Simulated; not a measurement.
Two structures, one formula

Two isomers of CH₃AlOSi, singlet, relaxed at PBE0-D4/def2-TZVP (vibrations not checked).

A:

O1  (-2.018, 0.000, -1.051)
Al2  (-0.519, 0.073, -0.286)
C3  (0.657, -0.218, 1.150)
Si4  (1.674, 0.550, -0.062)
H5  (-2.820, -0.362, -0.678)
H6  (0.778, -0.605, 2.157)
H7  (3.136, 0.881, 0.054)
(Å)

B:

| atom | x (Å) | y (Å) | z (Å) |
| --- | --- | --- | --- |
| O1 | -0.5314 | -2.6460 | 0.2086 |
| Si2 | -0.1110 | -1.1891 | 0.1868 |
| C3 | 0.8997 | 0.1542 | 0.6210 |
| Al4 | -0.1881 | 1.2143 | -0.4106 |
| H5 | 1.7773 | 0.2099 | 1.2481 |
| H6 | -0.7314 | 2.5155 | -1.0994 |
| H7 | -1.1150 | -0.2588 | -0.7546 |

Computed with an electronic-structure code (basis: def2-TZVPP); correlated methods freeze the cores. B3LYP uses VWN-RPA correlation.

Question: Which structure is lower at CCSD(T), and by how much? (To be estimated.)

Answer: Computed: A, by 0.401 eV (electronic energy, against the other). By their contacts, A is CH₃AlOSi ([OH][Al]1[CH][SiH]1) and B is CH₃AlOSi ([O][Si]12[H][AlH]1[CH]2).

All methods give the same order:

```csv
method,E(B) − E(A) (eV)
PBE-D4,0.280
r2SCAN-D4,0.290
PBE0-D4,0.395
B3LYP-D4,0.315
wB97M-V,0.311
HF,0.524
MP2,0.292
CCSD,0.438
CCSD(T),0.401
```

T1 diagnostic: at most 0.020.

Labels in which every atom is bracketed show which atoms are joined, not bond orders.

Run times: 12 timed runs behind this (inputs of 7 atoms) needed 1.7 to 41 s of wall time each (median 3.1 s), on 2 threads of Arm Neoverse V1 or Arm Neoverse V2. Among them: PBE-D4/def2-TZVPP (2 runs), 1.7 to 2.2 s each; CCSD(T)/def2-TZVPP (2 runs), 28 to 41 s each. The times give a sense of scale, and aren't a controlled comparison. The hosts were shared with other jobs. The program was a development build.
